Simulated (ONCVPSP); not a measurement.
## Transferability test, ONCV potential for scandium

```
Element                 : Sc (Z = 21)
Generator               : ONCVPSP 4.0.1
Type                    : optimised norm-conserving Vanderbilt (ONCV)
Functional              : PBE
Relativity              : scalar-relativistic
Frozen core             : [Ne]
Valence charge          : 11
Reference configuration : 3s2 3p6 3d1 4s2
Partial waves           : 3s+4s: rc 2.00 bohr, ncon 4, nbas 8, qcut 6.2 1/bohr, 3 projectors, debl 3.2 Ha; 3p: rc 1.45 bohr, ncon 3, nbas 8, qcut 8.5 1/bohr, 2 projectors, debl 1.3 Ha; 3d: rc 2.65 bohr, ncon 5, nbas 9, qcut 6.7 1/bohr, 2 projectors, debl 2.4 Ha
Local potential         : polynomial inside 0.95 bohr (lpopt 5, dvloc0 4 Ha)
Core correction         : polynomial model core, fcfact 0.5
```

Energies are relative to the spin-unpolarised reference configuration 3s2 3p6 3d1 4s2; without spin polarisation the order of configurations can differ from experiment. Not all tests gave a result: 1 of 4 tests not solved or not reliable.

| valence configuration | charge | ΔE all-electron (eV) | error AE − PS (meV) |
| --- | --- | --- | --- |
| 3s2 3p6 3d1 4s1 | +1 | 6.897 | -0.8 |
| 3s2 3p6 3d1 4s0 | +2 | 19.665 | -6.9 |
| 3s2 3p6 3d2 4s1 | 0 | 1.667 | +44 |

Levels in the configuration 3s2 3p6 3d2 4s1:

```
level  all-electron (eV)  pseudo (eV)
   3s            -52.144      -52.240
   3p            -30.887      -30.923
   3d             -1.365       -1.390
   4s             -3.559       -3.522
```

The ONCVPSP run behind this took 3.6 s of wall time on one thread (processor not recorded).
